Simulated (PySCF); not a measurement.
Spinor energies of Lr⁶⁵⁺ (lawrencium, charge +65)

Start: [Kr] 4d2; 4d3/2 filled at m_j = +1/2, +3/2. Calculated with PySCF 2.14 in an uncontracted even-tempered set (15 s from 12 bohr⁻², ratio 2.8; 14 p from 16 bohr⁻², ratio 2.8; 9 d from 16 bohr⁻², ratio 2.8; 3 f from 58 bohr⁻², ratio 3): generalised Hartree-Fock with the X2C-1e Hamiltonian and a Gaussian nucleus; one run each with spin-orbit coupling (SO) switched off, then screened by Boettger's factors.

| spinor shell | electrons | ε, spin-free (eV) | ε, screened SO (eV) | weight of nominal j (screened SO) | rms radius, screened SO (bohr) |
| --- | --- | --- | --- | --- | --- |
| 1s1/2 | 2 | -158089.1 | -157913.8 | 1.000 | 0.0127 |
| 2s1/2 | 2 | -34351.1 | -34291.1 | 1.000 | 0.0516 |
| 2p1/2 | 2 | -28158.0 | -33323.3 | 1.000 | 0.0427 |
| 2p3/2 | 4 | -28158.0 | -26492.2 | 1.000 | 0.0538 |
| 3s1/2 | 2 | -11887.0 | -11864.5 | 1.000 | 0.131 |
| 3p1/2 | 2 | -10169.4 | -11432.6 | 1.000 | 0.124 |
| 3p3/2 | 4 | -10169.4 | -9740.2 | 1.000 | 0.144 |
| 3d3/2 | 4 | -8925.0 | -9111.0 | 1.000 | 0.124 |
| 4s1/2 | 2 | -5566.6 | -5558.2 | 1.000 | 0.274 |
| 4p1/2 | 2 | -4947.8 | -5377.0 | 1.000 | 0.267 |
| 4p3/2 | 4 | -4947.8 | -4798.7 | 1.000 | 0.297 |
| 4d3/2 | 2 | -4481.4 | -4541.5 | 1.000 | 0.281 |

Question: Where does 3d5/2 lie, and what is the 3d spin-orbit splitting (screened SO)?

Answer: At -8784.0 eV, 326.97 eV above 3d3/2.

```csv
quantity,spin-free,screened SO
E (hartree),-33861.05868,-34058.43125
M_J,2,2
⟨J²⟩,8.000,6.002
⟨L²⟩,12.000,10.316
⟨S²⟩,2.000,1.835
```

Each row is a mean over spinors that exchange with the open shell spreads, by up to 26.886 eV (4p1/2).

Breit and QED terms are absent; they matter most for the inner s and p1/2 levels.

Densities and radii are taken from the X2C orbitals without a picture-change correction, which distorts them close to the nucleus.

Without spin-orbit coupling the j labels of p, d and f shells carry no meaning; the spin-free column gives the mean over the occupied spinors of each nl shell, and its ⟨J²⟩ belongs to a mixture of degenerate components.

Cost: of two timed runs behind this, the shorter needed 7.2 s of wall time and the longer 14 s, on one thread of Intel Xeon 6975P-C. The hosts were shared, so the times are rough. Work shared with other runs, such as the integrals, isn't counted.
